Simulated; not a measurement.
Es22+, 77 electrons, occupied as [Xe] 4f14 5d9.

All-electron calculation, scalar-relativistic Kohn-Sham, SCAN, spin-polarised, spherical densities, finite nucleus; open shells are filled with parallel spins first (spin-orbit coupling, left out, can overturn this in heavy ions); meta-GGA in the generalised Kohn-Sham scheme; Fermi nuclear charge, rms radius 5.85 fm (estimated from 0.836 A^(1/3) + 0.57 fm). Program: a radial shooting solver on a logarithmic mesh with Libxc functionals.

Energy parts (eV):
part                       energy
total                  -915279.36
kinetic                1113280.31
electron-nucleus      -2310273.75
Hartree                 295891.01
exchange-correlation    -14176.92

Orbitals (lengths in bohr, moments of r in powers of bohr; <r^-3> diverges for s and p1/2; r(max) is where P^2 peaks):
| orbital | occ. | eigenvalue (eV) | r(max) | <r^-3> |
|---|---|---|---|---|
| 1s up | 1 | -139647.7 | 0.007062 | - |
| 1s down | 1 | -139647.7 | 0.007062 | - |
| 2s up | 1 | -27331.83 | 0.04294 | - |
| 2s down | 1 | -27331.61 | 0.04294 | - |
| 2p up | 3 | -22167.00 | 0.03756 | 65370 |
| 2p down | 3 | -22166.77 | 0.03756 | 65370 |
| 3s up | 1 | -7460.482 | 0.1221 | - |
| 3s down | 1 | -7460.364 | 0.1221 | - |
| 3p up | 3 | -6045.859 | 0.1268 | 16350 |
| 3p down | 3 | -6045.711 | 0.1268 | 16350 |
| 3d up | 5 | -4951.343 | 0.1042 | 1685 |
| 3d down | 5 | -4951.106 | 0.1042 | 1685 |
| 4s up | 1 | -2358.962 | 0.2709 | - |
| 4s down | 1 | -2358.581 | 0.2709 | - |
| 4p up | 3 | -1895.422 | 0.2927 | 4502 |
| 4p down | 3 | -1895.104 | 0.2928 | 4500 |
| 4d up | 5 | -1475.620 | 0.2951 | 431.1 |
| 4d down | 5 | -1475.239 | 0.2951 | 431.1 |
| 4f up | 7 | -1051.444 | 0.2525 | 99.65 |
| 4f down | 7 | -1051.029 | 0.2525 | 99.67 |
| 5s up | 1 | -911.3230 | 0.5482 | - |
| 5s down | 1 | -909.6348 | 0.5478 | - |
| 5p up | 3 | -756.5697 | 0.6076 | 1249 |
| 5p down | 3 | -754.7063 | 0.6073 | 1251 |
| 5d up | 5 | -602.0891 | 0.6629 | 112.0 |
| 5d down | 4 | -600.2351 | 0.6625 | 112.0 |

The highest occupied level is 5d down at -600.24 eV. The electron density at the nucleus is 1.255e+07 e/bohr^3 (large components only). The spin density at the nucleus is -24.29 e/bohr^3 (1s -2.07, 2s -2.62, 3s 0.36, 4s 20.52, 5s -40.49). For comparison, the ionisation energy in NIST's Atomic Spectra Database is 606 eV (theoretical). In exact Kohn-Sham theory the highest level is minus the ionisation energy, but local and semilocal functionals leave it too shallow, through self-interaction and a potential that decays too fast; potentials with the right tail come closer.

Empty levels of this run are not shown, since the potential may be unsettled where no density lies.

The run behind this took 0.2 s of wall time on one thread (processor not recorded).
